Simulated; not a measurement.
Charge is removed step by step from the 6p down level of the plutonium ion Pu2+, starting from [Hg] 5f6 6p(up 3, down 3). All-electron calculation, scalar-relativistic Kohn-Sham, r2SCAN, spin-polarised, spherical densities, finite nucleus; open shells are filled with parallel spins first (spin-orbit coupling, left out, can overturn this in heavy ions); meta-GGA in the generalised Kohn-Sham scheme; Fermi nuclear charge, rms radius 5.8948 fm. Program: a radial shooting solver on a logarithmic mesh with Libxc functionals.

removed (e)  E - E(0) (eV)  eigenvalue (eV)  E minus straight line (eV)
0                    0.000          -34.564                       0.000
0.25                 8.954          -37.161                      -0.987
0.5                 18.562          -39.790                      -1.320
0.75                28.829          -42.444                      -0.993
1                   39.763          -45.120                       0.000

Removing the whole electron costs 39.763 eV by Delta-SCF, against 34.564 eV from minus the eigenvalue at the starting occupation. Slater's transition state (half an electron removed) gives 39.790 eV. Integrating minus the eigenvalue over the occupation (Janak's theorem) gives 39.807 eV. In this scalar-relativistic scheme the density is built from large components alone, so the theorem holds only approximately. The mean slope of the eigenvalue, de/dn, is 10.6 eV per electron.

Time and hardware: 5 timed runs behind this needed 0.39 to 0.43 s of wall time each (median 0.43 s), on one thread (processor not recorded).
